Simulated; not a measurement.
Program: an electronic-structure code. Geometries: PBE0-D4/def2-TZVP. ΔE: electronic, gas phase. CBS: MP2 limit from def2 TZ/QZ plus the TZ coupled-cluster correction, frozen cores. This one scheme is used for every species. DFT in def2-TZVPP. Each species was taken in one conformer, which may not be the lowest.

Consider the cleavage of the Si–B bond: `CB(C)[SiH2]Cl` + `N[SiH2]N` → `N[SiH2]N[SiH2]Cl` + `CBC`.

`CB(C)[SiH2]Cl`:

Z-matrix (Å, degrees):
```
C
B 1 1.555
H 1 1.093 2 114.4
H 1 1.103 2 105.0 3 114.4
H 1 1.093 2 114.6 3 -128.9
C 2 1.561 1 121.7 3 146.1
Si 2 2.025 1 120.7 3 -34.4
H 6 1.103 2 104.6 1 -87.3
H 6 1.092 2 116.3 1 156.1
H 6 1.094 2 113.5 1 27.5
Cl 7 2.073 2 112.6 1 7.3
H 7 1.489 2 112.0 1 127.8
H 7 1.490 2 111.1 1 -112.4
```

`N[SiH2]N`:

Cartesian coordinates in Å:
```
N 0.458 1.138 0.791
Si 0.080 -0.457 0.298
N -0.588 -0.395 -1.276
H 1.088 1.718 0.261
H 0.438 1.391 1.764
H -0.803 -0.958 1.392
H 1.218 -1.412 0.156
H -0.477 -1.169 -1.909
H -1.414 0.144 -1.478
```

`N[SiH2]N[SiH2]Cl`:

Cartesian coordinates in Å:
```
N 0.023 1.903 1.138
Si 0.855 0.492 0.651
N -0.254 -0.787 0.295
Si -0.553 -1.503 -1.225
Cl -1.840 -0.381 -2.397
H -0.605 2.391 0.520
H 0.414 2.512 1.836
H 1.748 0.168 1.793
H 1.656 0.602 -0.600
H -0.942 -0.979 1.012
H 0.708 -1.605 -1.987
H -1.213 -2.814 -1.038
```

`CBC`:

Cartesian coordinates in Å:
```
C -1.306 -0.442 -0.089
B 0.111 -0.214 0.517
C 1.241 0.569 -0.213
H -1.964 0.281 0.419
H -1.730 -1.423 0.142
H -1.388 -0.245 -1.161
H 0.344 -0.669 1.608
H 1.866 1.166 0.456
H 0.911 1.179 -1.057
H 1.914 -0.202 -0.623
```

Is it downhill or uphill in electronic energy at CCSD(T)/CBS, and by how much? (Estimate.)

Computed: Downhill: ΔE = -88.6 kJ/mol.

What do these levels give: PBE-D4, ωB97X-V, B2PLYP, PBE, r2SCAN, PBE0, HF/def2-TZVPP, SCS-MP2/def2-TZVPP, CCSD/def2-TZVPP, CCSD(T)/def2-TZVPP, SCS-MP2/def2-QZVPP, CCSD/CBS(def2)? (Best estimate.)

The calculation gave: PBE-D4 -71.8, ωB97X-V -86.2, B2PLYP -91.1, PBE -71.3, r2SCAN -83.6, PBE0 -77.6, HF/def2-TZVPP -103.4, SCS-MP2/def2-TZVPP -96.8, CCSD/def2-TZVPP -90.6, CCSD(T)/def2-TZVPP -89.2, SCS-MP2/def2-QZVPP -96.8, CCSD/CBS(def2) -90.0 kJ/mol.

Largest T1 diagnostic among the species: 0.010.

In def2-TZVPP, CCSD(T) changes the Hartree–Fock value by +14.2 kJ/mol (the triples alone add +1.5 kJ/mol) and MP2 changes it by +7.7 kJ/mol. From PBE to PBE0 (25 % exact exchange), in def2-TZVPP and without D4, ΔE moves by −6.3 kJ/mol.

Wall times of runs on species here (9 to 13 atoms): PBE-D4/def2-TZVPP single point (4 runs), 2.3 to 3.4 s each on 2 to 4 threads; PBE0-D4/def2-TZVPP single point (4 runs), 2.8 to 4.7 s each on 2 to 4 threads; CCSD(T)/def2-QZVPP single point, 12 s on one NVIDIA H100 GPU, with 2 threads; MP2/def2-QZVPP single point (3 runs), 23 to 32 s each on 2 to 4 threads; PBE0-D4/def2-TZVP vibrational analysis (2 runs), 53 to 88 s each on 2 threads; CCSD(T)/def2-TZVPP single point (4 runs), 3.8 s to 4.6 min each on 2 to 4 threads, plus one NVIDIA H100 GPU for one of the runs. They ran on AMD EPYC 7R13 or Arm Neoverse V1 (where recorded). Some hosts and some GPUs were shared, so the times are rough. The program was a development build.
